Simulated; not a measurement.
C₆H₄CuF₃O₃⁻, that is Cu(tfac)(CO) with one electron more. Charge -1, multiplicity 2. Geometry PBE-D4/def2-SVP, that of the neutral singlet; atoms count from 1.

```
atom    x (Å)    y (Å)    z (Å)
 Cu1   0.0514  -0.0309  -2.3245
  O2  -0.9797   1.0238  -1.0476
  C3  -0.8873   0.9147   0.2231
  C4  -1.7828   1.8299   1.0265
  C5  -0.0235   0.0155   0.9039
  C6   0.8516  -0.8793   0.2654
  C7   1.7125  -1.7722   1.1933
  F8   0.9231  -2.5180   2.0043
  F9   2.5015  -1.0097   1.9890
 F10   2.4977  -2.6009   0.4942
 O11   1.0378  -1.0577  -0.9808
 H12  -2.8405   1.6365   0.7535
 H13  -1.5739   2.8827   0.7465
 H14  -1.6588   1.7087   2.1178
 H15  -0.0374   0.0170   2.0019
 C16   0.0917  -0.0656  -4.1074
 O17   0.1166  -0.0946  -5.2591
```

Single mean-field runs in def2-TZVP are fitted with def2-universal-jkfit. The highest occupied level of the charge -1 doublet lies above zero (up to 1.21 eV). By energy differences its removal costs 0.41 eV (vertical, to the charge 0 singlet, at PBE0-D4/def2-TZVP); self-interaction error and the lack of diffuse functions both raise the level.

Estimate the Mulliken populations from the PBE0/def2-TZVP orbitals of the program.


| atom | charge (e) | spin (α − β) | d electrons |
| --- | --- | --- | --- |
| Cu1 | 0.26 | 0.03 | 9.70 |
| O2 | -0.51 | 0.11 | – |
| C3 | 0.38 | 0.22 | – |
| C4 | -0.38 | -0.02 | – |
| C5 | -0.52 | -0.12 | – |
| C6 | 0.29 | 0.31 | – |
| C7 | 0.43 | 0.01 | – |
| F8 | -0.19 | 0.01 | – |
| F9 | -0.19 | 0.01 | – |
| F10 | -0.17 | 0.00 | – |
| O11 | -0.49 | 0.05 | – |
| H12 | 0.10 | 0.02 | – |
| H13 | 0.10 | 0.02 | – |
| H14 | 0.09 | 0.00 | – |
| H15 | 0.07 | 0.00 | – |
| C16 | -0.12 | 0.28 | – |
| O17 | -0.14 | 0.08 | – |
Mulliken values and Mayer orders depend strongly on the basis.

Where does the spin sit?

Summed by element: Cu 0.03, O 0.24, C 0.68, F 0.01, H 0.04, of 1 unpaired in all. Largest on single atoms: C6 0.31, C16 0.28, C3 0.22.

And the Mayer bond orders between bonded heavy atoms (over 0.3)?

Cu1–O2 0.49 (1.95 Å); Cu1–O11 0.52 (1.96 Å); Cu1–C16 0.96 (1.78 Å); O2–C3 1.36 (1.28 Å); C3–C4 1.01 (1.51 Å); C3–C5 1.36 (1.42 Å); C5–C6 1.29 (1.41 Å); C6–C7 1.06 (1.55 Å); C6–O11 1.33 (1.27 Å); C7–F8 1.11 (1.36 Å); C7–F9 1.11 (1.36 Å); C7–F10 1.15 (1.34 Å); C16–O17 2.11 (1.15 Å).
